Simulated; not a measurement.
Values are calculated unless marked as measured or tabulated.
Ionisation ladder of cobalt, from Co22+ to Co26+. Each ion is in the ground configuration listed by NIST, and IE = E(next ion) - E(this ion), with E = 0 for the bare nucleus. Code: a radial shooting solver on a logarithmic mesh with Libxc functionals. Model: Dirac Kohn-Sham, PBE, spin-unpolarised, spherical densities, point nucleus; open shells are shared between the two j in proportion to 2j + 1.

| species | configuration | E (hartree) | IE, Delta-SCF (eV) | -e(HOMO) (eV) | HOMO | <r> HOMO (bohr) | IE, NIST (eV) | kind | error (eV) |
|---|---|---|---|---|---|---|---|---|---|
| Co22+ | [He] 2s2 2p1 | -949.97107 | 1947.5 | 1884.8 | 2p3/2 | 0.203 | 1961 | semi-emp. | -13.3 |
| Co23+ | [He] 2s2 | -878.40353 | 2123.6 | 2076.3 | 2s1/2 | 0.232 | 2119 | semi-emp. | +4.2 |
| Co24+ | [He] 2s1 | -800.36110 | 2215.8 | 2170.5 | 2s1/2 | 0.230 | 2218.9 | theory | -3.1 |
| Co25+ | [He] | -718.93373 | 9589.2 | 9384.3 | 1s1/2 | 0.0557 | 9544.2 | theory | +45.0 |
| Co26+ | 1s1 | -366.53665 | 9974.0 | 9791.6 | 1s1/2 | 0.0550 | 10012.1 | theory | -38.2 |

Reference values: NIST Atomic Spectra Database (exp. = measured, semi-emp. = semi-empirical, theory = theoretical value adopted there). Errors are taken from the NIST values before rounding. The ionisation energy per charge of the ion left behind rises most, in proportion, at Co25+ ([He]), from 88.630 to 368.82 eV. Spin polarisation and multiplet splitting are left out, so open shells lie too high by an amount that depends on their filling.

Beside tabulated values, note that spin-unpolarised runs miss the spin-polarisation part of the exchange energy of open shells.

Cost: 5 timed runs behind this took 0.01 to 0.04 s of wall time each (median 0.02 s), on one thread (processor not recorded).
